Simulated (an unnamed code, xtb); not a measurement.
## C3H6BFO: 9 structures ranked

9 gas-phase structures of C3H6BFO, from a drawn sample of its isomers (lower ones may exist). Each was relaxed with GFN2-xTB:

A. `B[C@@H]1OC[C@H]1F`, a singlet
B. `B[C@@H]1C[C@@H](F)O1`, a singlet
C. `B[C@@H]1C[C@H](F)O1`, a singlet
D. `BC1(F)COC1`, a singlet
E. `B[C@@H]1CO[C@@H]1F`, a singlet
F. `B[C@@H]1CO[C@H]1F`, a singlet
G. `B[C@@]1(F)CCO1`, a singlet
H. a singlet given by its coordinates
I. `B[C@@H]1OC[C@@H]1F`, a singlet

H (Å):

```
atom    x (Å)    y (Å)    z (Å)
   C   0.8310   0.3334  -0.1918
   C   1.1016  -1.0733  -0.7228
   C  -0.0759  -1.4959   0.1520
   B   0.8007   0.5581   1.3369
   F   0.5495   1.2661  -1.1331
   O  -0.3779  -0.1326   0.5232
   H   0.4443   1.6087   1.7082
   H   1.4066  -0.1717   2.0283
   H   0.9182  -1.1722  -1.7901
   H   2.0758  -1.4806  -0.4669
   H  -0.9299  -1.9259  -0.3751
   H   0.1729  -2.0999   1.0255
```

Close contacts (Å): C1–C2 1.53, C1–B4 1.55, C1–F5 1.35, C1–O6 1.48, C2–C3 1.53, C3–O6 1.44, B4–O6 1.59, C2–H9 1.09, C2–H10 1.09, C3–H11 1.09, C3–H12 1.09, B4–H7 1.17, B4–H8 1.17.

Q: Estimate their order in r2SCAN-D4/def2-SVP energy at these geometries, lowest first.

A: Calculated order at r2SCAN-D4/def2-SVP: H (0.0), E (3.7), F (8.0), C (9.7), B (10.0), G (26.1), I (51.3), A (54.6), D (58.0) kJ/mol. Less than 1 kcal/mol parts H and E; F and C; C and B; I and A; A and D, so the order within those pairs means little.

Energies above the lowest of each column, in kJ/mol; the last columns are at PBE0-D3(BJ)/def2-SVP geometries and were run for some of them only (a dash: not run or not comparable):

```json
{"structure": "H", "GFN2-xTB": "0.0", "HF/STO-3G": "0.0", "r2SCAN-D4/def2-SVP": "0.0", "PBE0-D3(BJ)/def2-SVP": "0.0", "CCSD(T)/def2-SVP + ΔMP2/def2-TZVPP": "0.0"}
{"structure": "E", "GFN2-xTB": "31.0", "HF/STO-3G": "52.0", "r2SCAN-D4/def2-SVP": "3.7", "PBE0-D3(BJ)/def2-SVP": "6.3", "CCSD(T)/def2-SVP + ΔMP2/def2-TZVPP": "7.7"}
{"structure": "F", "GFN2-xTB": "29.9", "HF/STO-3G": "52.8", "r2SCAN-D4/def2-SVP": "8.0", "PBE0-D3(BJ)/def2-SVP": "9.6", "CCSD(T)/def2-SVP + ΔMP2/def2-TZVPP": "9.8"}
{"structure": "C", "GFN2-xTB": "32.9", "HF/STO-3G": "58.8", "r2SCAN-D4/def2-SVP": "9.7", "PBE0-D3(BJ)/def2-SVP": "12.3", "CCSD(T)/def2-SVP + ΔMP2/def2-TZVPP": "11.3"}
{"structure": "B", "GFN2-xTB": "33.8", "HF/STO-3G": "58.6", "r2SCAN-D4/def2-SVP": "10.0", "PBE0-D3(BJ)/def2-SVP": "12.4", "CCSD(T)/def2-SVP + ΔMP2/def2-TZVPP": "10.1"}
{"structure": "G", "GFN2-xTB": "43.6", "HF/STO-3G": "62.9", "r2SCAN-D4/def2-SVP": "26.1", "PBE0-D3(BJ)/def2-SVP": "29.0", "CCSD(T)/def2-SVP + ΔMP2/def2-TZVPP": "28.3"}
{"structure": "I", "GFN2-xTB": "56.6", "HF/STO-3G": "77.7", "r2SCAN-D4/def2-SVP": "51.3", "PBE0-D3(BJ)/def2-SVP": "–", "CCSD(T)/def2-SVP + ΔMP2/def2-TZVPP": "–"}
{"structure": "A", "GFN2-xTB": "55.8", "HF/STO-3G": "77.6", "r2SCAN-D4/def2-SVP": "54.6", "PBE0-D3(BJ)/def2-SVP": "–", "CCSD(T)/def2-SVP + ΔMP2/def2-TZVPP": "–"}
{"structure": "D", "GFN2-xTB": "59.7", "HF/STO-3G": "83.5", "r2SCAN-D4/def2-SVP": "58.0", "PBE0-D3(BJ)/def2-SVP": "–", "CCSD(T)/def2-SVP + ΔMP2/def2-TZVPP": "–"}
```

Every level run on H puts it lowest or level with the lowest. CCSD(T)/def2-SVP + ΔMP2/def2-TZVPP orders those it was run on as H (0.0), E (7.7), F (9.8), B (10.1), C (11.3), G (28.3) kJ/mol. Less than 1 kcal/mol parts E and F; F and B; B and C, so the order within those pairs means little. Flexible structures stand in one conformer each, not always the lowest. Frequencies (GFN2-xTB) were run for B, C, E, F, G, H alone. ΔMP2 is the change of the MP2 energy from the smaller to the larger basis.

Over these structures GFN2-xTB departs from r2SCAN-D4/def2-SVP by 10.2 kJ/mol on average once a common shift is removed. The r2SCAN-D4/def2-SVP energy: about 1.5 s on a shared host (unnamed code).

Hardware for the timed runs behind this: 2 threads of Intel Xeon Platinum 8375C (Ice Lake). The machines were shared with other jobs. The unnamed code was a development build.
